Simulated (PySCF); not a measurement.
Run record: geometry optimisation, `[H][Pt-](<-[C-]#[O+])(<-[C-]#[O+])<-[C-]#[O+]` ([PtH(CO)3]-).

Method: PBE0-D3(BJ)/def2-SVP geometry optimisation, gas phase, def2 core potentials past Kr (PySCF 2.14.0). Start geometry: GFN2-xTB. The input is one job of a driver script: a line of settings, then coordinates in Å.

Input:
```
{"job": {"xc": "PBE0", "basis": "def2-SVP", "d3": "d3bj", "grid": 1, "maxiter": 30, "shake": 0.03, "kind": "geom"}, "charge": -1, "multiplicity": 1}
Pt     0.066620    -0.080200     0.234030
H      0.031650    -0.032670     1.814550
C      1.801620     0.003050    -0.285430
O      3.083080     0.027530    -0.572580
C     -0.951590     1.597890    -0.198620
O     -1.527310     2.612930    -0.418690
C     -0.907230    -1.628700    -0.191850
O     -1.458600    -2.585490    -0.465110
```

Output:
```
step   0  E = -459.34972937  max force = 0.217172
step   1  E = -459.39278979  max force = 0.013264
step   2  E = -459.39358588  max force = 0.011050
step   3  E = -459.39407231  max force = 0.004291
step   4  E = -459.39421462  max force = 0.001465
step   5  E = -459.39423577  max force = 0.000690
step   6  E = -459.39425046  max force = 0.001010
step   7  E = -459.39425965  max force = 0.000793
step   8  E = -459.39426405  max force = 0.000313
optimisation converged
```

Energies in Eh; «max force» is the largest Cartesian gradient component in Eh/bohr.

Task: How much energy does the optimisation release, in kcal/mol?

Result: E(step 0) − E(last step) = 0.044535 Eh, which is 27.9 kcal/mol.

Summary of the converged run: final energy -459.39426 Eh after 8 steps.

The run took 69 s wall on Intel Xeon Platinum 8488C, one thread, no GPU (shared host), and the process peaked at 0.49 GiB of memory.
Labels such as C1 count atoms from 1, the log's own numbers from 0.
